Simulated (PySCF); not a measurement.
Structure problem from calculated spectra and properties.

Elements present: C, H, S and Si. Monoisotopic mass: 164.0116 u.

| Quantity | Value |
| --- | --- |
| Polarisability | 143.5 au [B3LYP/def2-SVPD] |
| NMR, other nuclei | isotropic shieldings of nuclei other than C and H, by class: 376 (1 Si), 479 (1 S) ppm [GIAO PBE/pcSseg-1] |
| 13C NMR | chemical shifts (computed TMS as zero) by class: 156.6 (1 C), 147.3 (1 C), 137.3 (1 C), 136.7 (1 C), 132.4 (1 C), 131.7 (1 C), 130.9 (1 C), 129.3 (1 C) ppm [GIAO PBE/pcSseg-1] |
| Dipole | 1.02 D [B3LYP/def2-SVPD] |
| Triplet | lowest triplet excitation (Tamm–Dancoff): 2.85 eV [TDA B3LYP/def2-SVPD] |
| Rotational structure | rotational constants A, B, C: 1.605, 0.853, 0.561 GHz [PBE0-D3(BJ)/def2-SVP] |
| 1H NMR | chemical shifts (computed TMS as zero) by class: 7.66 (1 H), 7.22 (1 H), 6.92 (1 H), 6.84 (1 H), 6.28 (1 H), 4.92 (2 H), 3.34 (1 H) ppm [GIAO PBE/pcSseg-1] |
| Valence photoelectron | vertical ionisation energy: 7.87 eV [ΔSCF B3LYP/def2-SVPD] |
| UV, first state | lowest singlet excitation: 3.71 eV (334 nm, f = 0.068) [TDDFT B3LYP/def2-SVPD] |
| UV, strongest line | among the 10 lowest singlet transitions: S3 at 4.85 eV (255 nm, f = 0.189) [TDDFT B3LYP/def2-SVPD] |

Gas-phase values; electronic properties from PySCF, density fitting. Levels stand in brackets. One conformer (not necessarily the lowest) at the PBE0-D3(BJ)/def2-SVP geometry, without solvent, vibrations or thermal averaging. NMR values are class means; diastereotopic atoms form classes of their own.

Question: Which formula fits the mass and the elements?

Answer: C8H8SSi (calculated 164.0116). No other formula that holds each of these elements comes within 0.0003 u with a fitting electron parity and a possible valence count.

Question: What is the compound? Reason from the data.

Answer: Numbering: `[SH:1][c:2]1[cH:3][cH:4][cH:5][c:6]2[c:7]1[CH:8]=[CH:9][SiH2:10]2`. Its formula, C8H8SSi, gives 6 degrees of unsaturation: 2 rings and 4 π bonds in the structure found (Kekulé form). 8 carbons fall into 8 classes; from least to most shielded: alkene CH carbon [C8] (156.6 ppm), substituted aromatic carbon [C7] (147.3 ppm), substituted aromatic carbon [C2] (137.3 ppm), substituted aromatic carbon [C6] (136.7 ppm), aromatic CH carbon [C3] (132.4 ppm), aromatic CH carbon [C5] (131.7 ppm), aromatic CH carbon [C4] (130.9 ppm), alkene CH carbon [C9] (129.3 ppm). Hydrogen classes from least to most shielded: 1 H on an alkene CH carbon, C8 (7.66 ppm), 1 H on an aromatic CH carbon, C5 (7.22 ppm), 1 H on an aromatic CH carbon, C4 (6.92 ppm), 1 H on an aromatic CH carbon, C3 (6.84 ppm), 1 H on an alkene CH carbon, C9 (6.28 ppm), 2 H on an SiH2 silicon, Si10 (4.92 ppm), 1 H on a thiol sulfur, S1 (3.34 ppm). The other shieldings belong to: 376 ppm, SiH2 silicon [Si10]; 479 ppm, thiol sulfur [S1]. S1 is mainly HOMO→LUMO (weight 0.92); the largest Löwdin shares of the orbital it empties are 0.32 on the thiol sulfur, 0.14 on a substituted aromatic carbon, 0.11 on a substituted aromatic carbon and 0.09 on an aromatic CH carbon, of the orbital it fills 0.17 on each of 2 atoms of one kind (alkene CH carbon) and 0.11 on each of 2 atoms of one kind (substituted aromatic carbon). The optimised geometry has point group Cs and is an asymmetric top. Structure: `Sc1cccc2c1C=C[SiH2]2`. Computed isomers that give other values at the same levels: `C1=C[SiH2]C(c2cccs2)=C1` (13C chemical shifts (computed TMS as zero) by class: 157.3 (1 C), 148.7 (1 C), 141.8 (1 C), 140.3 (1 C), 130.9 (1 C), 129.9 (1 C), 129.5 (1 C), 125.2 (1 C) ppm). The assignments are read from this structure; whether some other isomer fits the data as well wasn't checked.

Shape of the structure used: `[SH:1][c:2]1[cH:3][cH:4][cH:5][c:6]2[c:7]1[CH:8]=[CH:9][SiH2:10]2`: H–S1–C2–C3 -1°.

Wall times with 18 atoms in the input: PBE/pcSseg-1 NMR shielding (2 runs), 43 s to 3.5 min each; PBE0-D3(BJ)/def2-SVP geometry optimisation, 6.2 min; TDDFT B3LYP/def2-SVPD, 18 min. They ran on one thread of Intel Xeon 6975P-C or Intel Xeon at 2.5 GHz. The times give a sense of scale, and aren't a controlled comparison. The hosts were shared, so the times are rough.
